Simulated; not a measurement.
Ligand exchange: HF + InH2(OH) → H2O + InH2F

Species: HF (hydrogen fluoride), singlet; InH2(OH), singlet; H2O (water) `O`, singlet; InH2F `[F][InH2]`, singlet. The partners trade F for OH: H–F and In–OH bonds give way to H–OH and In–F.

Shapes, held fixed at every level: PBE0-D4/def2-TZVP. Programs: an electronic-structure code. The zero-point and thermal change to 298 K, harmonic and unscaled (PBE0-D4/def2-TZVP), is +1.7 kJ/mol.

```
              level                    kind  ΔH(298 K) (kJ/mol)  less CCSD(T)/def2-TZVPP core time (sum over the molecules)
BHLYP-D4/def2-TZVPP           global hybrid               -41.7                    -10.4                              4.6 s
 PBE0-D4/def2-TZVPP           global hybrid               -37.2                     -5.9                              4.4 s
 wB97M-V/def2-TZVPP  range-separated hybrid               -39.0                     -7.7                               15 s
 wB97X-V/def2-TZVPP  range-separated hybrid               -40.5                     -9.2                               11 s
  B2PLYP/def2-TZVPP           double hybrid               -37.3                     -6.0                              7.8 s
     MP2/def2-TZVPP     perturbation theory               -28.2                     +3.1                                  –
    CCSD/def2-TZVPP   coupled cluster or CI               -33.4                     -2.1                                  –
 CCSD(T)/def2-TZVPP   coupled cluster or CI               -31.3                      0.0                               30 s
```

The highest level, CCSD(T)/def2-TZVPP, gives ΔH(298 K) = -31.3 kJ/mol; the levels span -41.7 to -28.2. The column of differences is taken from that level and isn't an error. No measured value is set beside it here. For atoms past krypton def2 sets carry core potentials with scalar relativity. Correlated rows may include outer-core shells of In, which these sets cover unevenly. Core time is wall time times threads, on shared x86 and Arm servers, and rough.

Time and hardware: 28 timed runs behind this (inputs of 2 to 5 atoms) took 0.15 to 24 s of wall time each (median 0.88 s), on 2 threads of AMD EPYC 7R13 (where recorded). Among them: BHLYP-D4/def2-TZVPP single point (4 runs), 0.2 to 1 s each; wB97X-V/def2-TZVPP single point (4 runs), 0.4 to 2.6 s each; wB97M-V/def2-TZVPP single point (4 runs), 0.55 to 3.4 s each; PBE0-D4/def2-TZVP vibrational analysis (4 runs), 0.8 to 24 s each. Each time covers all that its run computed. Some hosts were shared with other jobs. The program was a development build.
